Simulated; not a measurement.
PBE against B3LYP (VWN5) for BH2O3 (SMILES [O]B(O)O), multiplicity 2. Each level is taken at its own relaxed geometries (where no basis is named, def2-TZVP; DFT functionals carry a dispersion term only where D3 is named).

The structure compared is the lowest at B3LYP (VWN5) among those that both levels reach and that pass the checks made (modes over 15 cm⁻¹, clear bonding, no singlet with degenerate open orbitals and, where defined, T1 under 0.022 for singlets or 0.03 for open shells and <S²> within 0.1 of the pure value). Its geometry at B3LYP (VWN5):

```xyz
6

O      1.3415    -0.4660     0.0387
B      0.0496    -0.0172     0.0015
O     -0.9501    -0.8196    -0.4689
O     -0.2607     1.2401     0.4339
H     -0.6672    -1.6928    -0.7583
H      0.4868     1.7554     0.7531
```
Charge 0, spin multiplicity 2.

```tsv
quantity	PBE	B3LYP (VWN5)	PBE − B3LYP (VWN5)
[O]B(O)O (C1) above [O]B(O)O (C2v) [another conformation or arrangement] (kcal/mol)	6.7	4.8	+1.9
[O]B(O)O (Cs) above [O]B(O)O (C2v) [another conformation or arrangement] (kcal/mol)	1.3	0.3	+1.1
mean O–B bond (Å)	1.372	1.366	+0.006
mean O–H bond (Å)	0.971	0.962	+0.009
highest mode (cm⁻¹)	3747	3844	-98
harmonic zero-point energy (kcal/mol)	21.25	22.14	-0.88
```

Energy differences are electronic, without zero-point terms. The ab initio and DFT runs are unrestricted. Only some starts were tried; other isomers or loose complexes may lie lower. Modes are matched by rank, not by symmetry. 

B3LYP (VWN5) is itself an approximate functional, so these are differences between two approximations. Differences are taken before rounding.
Like structures have the same bonds, angles within 12° and torsions within 30°; open shells and d-metal species must also agree within 0.045 Å and 12 % in the top mode, and such a diatomic may not be both longer by over 0.015 Å and stiffer by over 3 % at one level, to screen out the grossest mismatches of electronic state.
Bonds are judged by distance (1.2 times the sum of covalent radii, 1.32 for bridging hydrogen, 1.5 where pieces are held stiffly; atoms across a flat four-ring of two O, N, S or halogen bridges, and doubly bridged s-block atoms, are not joined).
